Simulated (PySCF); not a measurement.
H5OSi2, doublet, at a GFN2-xTB geometry; PySCF with MP2/6-31G.

A correct input:

PySCF was given this input:
```python
from pyscf import gto, scf, mp

mol = gto.M(
    atom='''
Si
O  1 1.623819
Si 2 1.617477 1 160.996528
H  1 1.456075 2 108.163928 3 -63.024767
H  1 1.456054 4 115.786657 2 -121.356211
H  3 1.462615 2 107.917761 1 -51.188750
H  3 1.461923 6 111.236344 2 -117.503556
H  3 1.459734 7 112.767355 6 127.412077
''',
    basis='6-31g',
    charge=0,
    spin=1,
    verbose=4,
)

mf = scf.UHF(mol)
mf.kernel()

pt = mp.MP2(mf)
pt.kernel()
print('E(MP2) = %.10f' % pt.e_tot)
```

It converges to -655.71967 Eh.

Edit:
```diff
 Si 2 1.617477 1 160.996528
-H  1 1.456075 2 108.163928 3 -63.024767
+H  1 1.456075 2 1.887817 3 -63.024767
 H  1 1.456054 4 115.786657 2 -121.356211
```

Task: What does the program do after this edit?

Result: The angle in row 4 of the Z-matrix is in radians. The run ends without an error, but with the wrong result: -644.45836 Eh against -655.71967 Eh for the correct input (11.26 Eh). Signs: nuclear repulsion 175.55 Eh in place of 150.73 Eh; <S^2> 0.77 in place of 0.75; MP2 correlation energy -0.1868 Eh in place of -0.2229 Eh.

Edit:
```diff
     charge=0,
-    spin=1,
 )
```

Task: What happens when this is run?

Result: spin was left out for an open shell. The program stops before any SCF cycle: `RuntimeError: Electron number 41 and spin 0 are not consistent`.

Edit:
```diff
 mf = scf.UHF(mol)
-mf.kernel()
+mf.kernel
+print('E =', mf.e_tot)
```

Task: What happens when this is run?

Result: mf.kernel was named but not called. The script prints E = 0, as no SCF has run by then; the correlated step runs the SCF itself and ends at -655.71967 Eh, so the printed SCF energy alone is wrong.

Edit:
```diff
 Si 2 1.617477 1 160.996528
-H  1 1.456075 2 108.163928 3 -63.024767
+H  1 108.163928 2 1.456075 3 -63.024767
 H  1 1.456054 4 115.786657 2 -121.356211
```

Task: Predict the outcome of the edited job.

Result: Distance and angle are swapped in row 4. The run ends without an error, but with the wrong result: -655.63069 Eh against -655.71967 Eh for the correct input (55.84 kcal/mol). Signs: nuclear repulsion 141.50 Eh in place of 150.73 Eh; MP2 correlation energy -0.2242 Eh in place of -0.2229 Eh.
